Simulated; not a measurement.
Values are calculated unless marked as measured or tabulated.
Tm54+, 15 electrons, occupied as [Ne] 3s2 3p3 (the NIST ground configuration). Code: a radial shooting solver on a logarithmic mesh with Libxc functionals. Model: scalar-relativistic Kohn-Sham, BLYP, spin-polarised, spherical densities, finite nucleus; open shells are filled with parallel spins first (spin-orbit coupling, left out, can overturn this in heavy ions); Fermi nuclear charge, rms radius 5.2256 fm.

Local quantities along the radius. ELF = 1/(1 + alpha^2) is the electron localisation function; alpha = (tau - tau_W)/tau_unif compares the Pauli kinetic energy density with that of the uniform gas (summed over spins); s = |grad rho|/(2 (3 pi^2)^(1/3) rho^(4/3)) is the reduced gradient; -r V(r) is the screened charge that the Kohn-Sham potential of spin up presents (atomic units); r v_xc is r times the local exchange-correlation potential of spin up (hartree bohr). tau is taken from the large components.

r (bohr),ELF,alpha,s,-r V(r),r v_xc
0.0007295,1.000,0.02093,1.026,68.87,-0.1121
0.0008095,1.000,0.02101,0.9661,68.85,-0.1160
0.0009054,1.000,0.02118,0.9083,68.82,-0.1208
0.001005,1.000,0.02140,0.8601,68.79,-0.1259
0.001124,1.000,0.02171,0.8135,68.76,-0.1321
0.001247,1.000,0.02210,0.7748,68.72,-0.1386
0.001395,0.999,0.02261,0.7377,68.68,-0.1464
0.001547,0.999,0.02321,0.7071,68.64,-0.1545
0.001731,0.999,0.02399,0.6782,68.59,-0.1642
0.001921,0.999,0.02487,0.6548,68.54,-0.1741
0.002148,0.999,0.02601,0.6330,68.48,-0.1857
0.002384,0.999,0.02729,0.6158,68.41,-0.1975
0.002666,0.999,0.02894,0.6003,68.34,-0.2113
0.002958,0.999,0.03079,0.5886,68.26,-0.2252
0.003309,0.999,0.03319,0.5788,68.16,-0.2412
0.003672,0.999,0.03590,0.5724,68.07,-0.2570
0.004107,0.998,0.03946,0.5680,67.95,-0.2751
0.004557,0.998,0.04354,0.5665,67.83,-0.2929
0.005097,0.998,0.04899,0.5676,67.69,-0.3128
0.005656,0.997,0.05534,0.5712,67.55,-0.3321
0.006326,0.996,0.06402,0.5778,67.38,-0.3533
0.007019,0.995,0.07437,0.5867,67.21,-0.3734
0.007788,0.992,0.08772,0.5982,67.02,-0.3936
0.008711,0.989,0.1067,0.6137,66.80,-0.4150
0.009666,0.983,0.1303,0.6308,66.58,-0.4344
0.01081,0.974,0.1649,0.6521,66.32,-0.4543
0.012,0.958,0.2092,0.6739,66.06,-0.4714
0.01342,0.929,0.2754,0.6984,65.76,-0.4882
0.01489,0.885,0.3613,0.7202,65.45,-0.5019
0.01665,0.807,0.4894,0.7388,65.11,-0.5146
0.01848,0.703,0.6495,0.7465,64.76,-0.5246
0.02067,0.570,0.8685,0.7364,64.37,-0.5340
0.02293,0.453,1.099,0.7025,63.98,-0.5425
0.02565,0.362,1.328,0.6349,63.53,-0.5532
0.02846,0.322,1.452,0.5479,63.10,-0.5675
0.03184,0.327,1.434,0.4459,62.62,-0.5930
0.03533,0.378,1.283,0.3655,62.16,-0.6297
0.03951,0.476,1.050,0.3124,61.66,-0.6812
0.04384,0.588,0.8374,0.2990,61.19,-0.7332
0.04904,0.699,0.6560,0.3183,60.66,-0.7854
0.05441,0.775,0.5394,0.3608,60.16,-0.8250
0.06086,0.822,0.4648,0.4273,59.62,-0.8539
0.06753,0.839,0.4387,0.5060,59.13,-0.8652
0.07494,0.826,0.4594,0.6001,58.64,-0.8597
0.08382,0.761,0.5604,0.7157,58.13,-0.8357
0.093,0.619,0.7850,0.8236,57.68,-0.8007
0.104,0.387,1.259,0.8992,57.22,-0.7581
0.1154,0.224,1.862,0.8647,56.81,-0.7200
0.1291,0.175,2.170,0.6789,56.43,-0.7083
0.1433,0.240,1.778,0.4761,56.18,-0.7866
0.1602,0.450,1.105,0.3850,55.96,-0.9042
0.1778,0.690,0.6710,0.4367,55.74,-0.9680
0.1989,0.839,0.4381,0.5891,55.50,-0.9828
0.2207,0.889,0.3531,0.7966,55.29,-0.9547
0.2468,0.896,0.3411,1.102,55.07,-0.8851
0.2739,0.870,0.3862,1.502,54.89,-0.7914
0.3063,0.794,0.5090,2.142,54.72,-0.6735
0.3399,0.645,0.7418,3.072,54.58,-0.5637
0.3802,0.385,1.265,4.733,54.46,-0.4584
0.4218,0.153,2.350,7.422,54.38,-0.3808
0.4718,0.035,5.282,12.80,54.36,-0.3636
0.5236,0.006,12.91,22.59,54.60,-0.6023
0.5856,0.001,39.95,45.05,55.44,-1.435
0.6498,0.000,136.0,93.73,55.42,-1.423

On this mesh the ELF has minima near r = 0.028, 0.13 bohr, which separate the shells, and maxima near 0.068 (0.84), 0.25 (0.90).

The calculation behind this needed 0.16 s of wall time on one thread (processor not recorded).
